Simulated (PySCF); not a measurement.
## Low-lying terms of Rn (radon, neutral)

Ground state [Rn], ¹S. All numbers are calculated (PySCF 2.14, a scalar-relativistic core potential, in def2-TZVPPD with one added diffuse shell each of s, p, d, f type with the def2 core potential (60 electrons) (8s7p5d3f, 75 functions)). Vertical excitation energies in eV without spin-orbit coupling; excited terms of each kind are numbered among those the solver found. Frozen: 5s2 5p6.

| term | leading excitation | EOM-EE-CCSD |
| --- | --- | --- |
| 1 3P° | 6p → s | 7.618 |
| 1 1P° | 6p → s | 7.902 |
| 1 3S | 6p → p | 9.026 |
| 1 3D | 6p → p | 9.242 |
| 1 1D | 6p → p | 9.295 |
| 1 1P | 6p → p | 9.367 |
| 1 3P | 6p → p | 9.370 |
| 2 3P° | 6p → d | 9.390 |
| 1 1S | 6p → p | 9.506 |
| 1 3F° | 6p → d | 9.570 |
| 1 1F° | 6p → d | 9.762 |
| 1 1D° | 6p → d | 9.833 |
| 2 3S | 6p → p | 10.418 |
| 2 3D | 6p → p | 10.500 |
| 2 1D | 6p → p | 10.527 |

The spin-orbit splitting of the hole, absent here, rivals or exceeds the spacing of these terms, so the LS terms are model states.

The solver can miss terms. Rydberg members are limited by the diffuse functions of the basis.

Timing: the PySCF run behind this took 2.2 min of wall time on one thread of Arm Neoverse V2. The host was shared with other jobs.
